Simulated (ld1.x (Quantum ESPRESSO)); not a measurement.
## Plane-wave convergence, PAW potential for Os

```
Element                 : osmium (Os)
Generator               : ld1.x (Quantum ESPRESSO) 7.5
Type                    : PAW
Functional              : PBEsol
Relativity              : scalar-relativistic
Frozen core             : [Xe]
Valence charge          : 22
Reference configuration : 4f14 5d6 6s2 6p0
Partial waves           : 6s (bound): rcut 2.15, rcutus 2.90 bohr; 6s channel at 3.15 Ry: rcut 2.15, rcutus 2.90 bohr; 6p (bound, empty): rcut 2.80, rcutus 3.10 bohr; 6p channel at 1.55 Ry: rcut 2.80, rcutus 3.10 bohr; 5d (bound): rcut 1.80, rcutus 2.50 bohr; 5d channel at 3.45 Ry: rcut 1.80, rcutus 2.50 bohr; 4f (bound): rcut 0.80, rcutus 0.90 bohr; 4f channel at -2.1 Ry: rcut 0.80, rcutus 0.90 bohr
Local potential         : all-electron potential smoothed inside 2.80 bohr (lloc = -1)
Core correction         : a·sin(br)/r model core inside 0.80 bohr
Augmentation charge     : BESSEL, radius 0.80 bohr
```

The pseudo-atom Hamiltonian at the reference potential is diagonalised in spherical Bessel functions j_l(qr) that vanish at 20 bohr, with q² up to the cutoff. All-electron valence levels (Ry): 6s -0.4548, 6p -0.0906, 5d -0.4620, 4f -3.8235.

How do the lowest levels (Ry) of each channel move with the cutoff, and are there ghosts?

| cutoff (Ry) | s #1 | s #2 | p #1 | d #1 | d #2 | f #1 | f #2 | Σ f·Δε (mRy) |
| --- | --- | --- | --- | --- | --- | --- | --- | --- |
| 8 | -0.4547 | 0.0071 | -0.0906 | -0.2323 | 0.0667 | 0.1133 | 0.2381 | 56492.7 |
| 18 | -0.4548 | 0.0071 | -0.0906 | -0.4616 | 0.0654 | 0.1133 | 0.2380 | 55116.7 |
| 35 | -0.4548 | 0.0071 | -0.0906 | -0.4620 | 0.0654 | 0.1132 | 0.2380 | 55114.5 |
| 55 | -0.4548 | 0.0071 | -0.0906 | -0.4620 | 0.0654 | 0.1132 | 0.2378 | 55114.2 |
| 90 | -0.4548 | 0.0071 | -0.0906 | -0.4620 | 0.0654 | -2.4758 | 0.1133 | 18867.1 |
| 140 | -0.4548 | 0.0071 | -0.0906 | -0.4620 | 0.0654 | -3.7690 | 0.1133 | 763.4 |
| 230 | -0.4548 | 0.0071 | -0.0906 | -0.4620 | 0.0654 | -3.8214 | 0.1133 | 29.0 |
| 400 | -0.4548 | 0.0071 | -0.0906 | -0.4620 | 0.0654 | -3.8235 | 0.1133 | 0.0 |

Result: no extra level below or beside the all-electron valence levels (s, p, d, f tested); 10 mRy is reached at 260 Ry and 1 mRy at over 300 Ry.

Its largest configuration-test error is -1620 meV.

The calculation behind this took 4.7 s of wall time on one thread (processor not recorded).
